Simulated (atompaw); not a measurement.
## Cutoff test, nickel, PAW (atompaw)

```
Element                 : Ni (Z = 28)
Generator               : atompaw 4.2.0.5
Type                    : PAW
Functional              : PBEsol
Relativity              : scalar-relativistic
Frozen core             : [Ne]
Valence charge          : 18
Reference configuration : 3s2 3p6 3d8 4s2 4p0
Partial waves           : 3s (bound): rc 1.00 bohr; 4s (bound): rc 1.80 bohr; 3p (bound): rc 1.05 bohr; 4p (bound, empty): rc 1.15 bohr; 3d (bound): rc 1.80 bohr; 3d channel at 1.45 Ry: rc 1.80 bohr
Local potential         : ultrasoft scheme with l = 3 at -0.5 Ry, radius 1.65 bohr
Core correction         : smooth core density matched at 1.55 bohr
Augmentation charge     : sinc compensation charge, radius 1.65 bohr; PAW radius 1.80 bohr; waves and projectors: modrrkj vanderbiltortho
```

The pseudo-atom Hamiltonian at the reference potential is diagonalised in spherical Bessel functions j_l(qr) that vanish at 20 bohr, with q² up to the cutoff. All-electron valence levels (Ry): 3s -8.1420, 4s -0.4162, 3p -5.2371, 4p -0.0876, 3d -0.6542.

How do the lowest levels (Ry) of each channel move with the cutoff, and are there ghosts?

```json
{"cutoff (Ry)": "8", "s #1": "-4.5174", "s #2": "-0.3062", "p #1": "-1.2760", "p #2": "0.0017", "p #3": "0.0847", "d #1": "0.0599", "d #2": "0.1234", "f #1": "0.1132", "f #2": "0.2411", "Σ f·Δε (mRy)": "36948.8"}
{"cutoff (Ry)": "18", "s #1": "-7.7607", "s #2": "-0.4146", "p #1": "-3.4343", "p #2": "-0.0463", "p #3": "0.0590", "d #1": "-0.6036", "d #2": "0.0651", "f #1": "0.1132", "f #2": "0.2411", "Σ f·Δε (mRy)": "11987.9"}
{"cutoff (Ry)": "40", "s #1": "-8.1405", "s #2": "-0.4162", "p #1": "-5.1360", "p #2": "-0.0857", "p #3": "0.0497", "d #1": "-0.6536", "d #2": "0.0650", "f #1": "0.1132", "f #2": "0.2411", "Σ f·Δε (mRy)": "614.7"}
{"cutoff (Ry)": "60", "s #1": "-8.1413", "s #2": "-0.4162", "p #1": "-5.2340", "p #2": "-0.0876", "p #3": "0.0493", "d #1": "-0.6541", "d #2": "0.0650", "f #1": "0.1132", "f #2": "0.2411", "Σ f·Δε (mRy)": "21.1"}
{"cutoff (Ry)": "110", "s #1": "-8.1420", "s #2": "-0.4162", "p #1": "-5.2369", "p #2": "-0.0876", "p #3": "0.0493", "d #1": "-0.6542", "d #2": "0.0650", "f #1": "0.1132", "f #2": "0.2411", "Σ f·Δε (mRy)": "1.6"}
{"cutoff (Ry)": "180", "s #1": "-8.1420", "s #2": "-0.4162", "p #1": "-5.2371", "p #2": "-0.0876", "p #3": "0.0493", "d #1": "-0.6542", "d #2": "0.0650", "f #1": "0.1132", "f #2": "0.2411", "Σ f·Δε (mRy)": "0.3"}
{"cutoff (Ry)": "400", "s #1": "-8.1420", "s #2": "-0.4162", "p #1": "-5.2371", "p #2": "-0.0876", "p #3": "0.0493", "d #1": "-0.6542", "d #2": "0.0650", "f #1": "0.1132", "f #2": "0.2411", "Σ f·Δε (mRy)": "0.0"}
```

Result: no extra level below or beside the all-electron valence levels (s, p, d, f tested); 10 mRy is reached at 90 Ry and 1 mRy at 140 Ry.

The atompaw run behind this needed 8.1 s of wall time on one thread (processor not recorded).
